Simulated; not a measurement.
Reactions of CH₆BrNSi (`C[SiH](N)Br`).

Gas-phase electronic energies from the program, PBE0-D4/def2-TZVP geometries. CCSD(T)/CBS adds triple-zeta CCSD(T) − MP2 to the extrapolated MP2 energy (def2 sets, frozen cores). This one scheme is used for every species. For Br, Se outer-core shells are correlated without core-valence functions, which leaves a few kJ/mol of doubt a bond. Scalar relativity is left out up to krypton. One conformer a species, not always the lowest.

Question: Order these by ΔE at CCSD(T)/CBS, lowest first. (Estimate.)
A. `C[SiH](N)Br` + CH₃OH → `N[SiH](Br)CO` + CH₄
B. `C[SiH](N)Br` + H₂Se → `N[SiH]([SeH])Br` + CH₄
C. `C[SiH](N)Br` + H₂S → `C[SiH](N)S` + HBr
D. `C[SiH](N)Br` + HBr → `C[SiH](Br)Br` + NH₃
E. `C[SiH](N)Br` → `CBr` + `N[SiH]`
F. `C[SiH](N)Br` + H–F → `N[SiH](F)Br` + CH₄

Answer: F (-142.0 kJ/mol), B (-64.5 kJ/mol), D (-37.1 kJ/mol), A (+7.0 kJ/mol), C (+48.1 kJ/mol), E (+333.7 kJ/mol).

Largest T1 diagnostic: 0.015, for `N[SiH]`.

Wall times of runs on species here: PBE0-D4/def2-TZVP vibrational analysis (13 runs), 1.2 s to 4.1 min each. They ran on 2 to 4 threads of various AMD EPYC and Arm Neoverse processors (where recorded). Some shared hosts; development build.
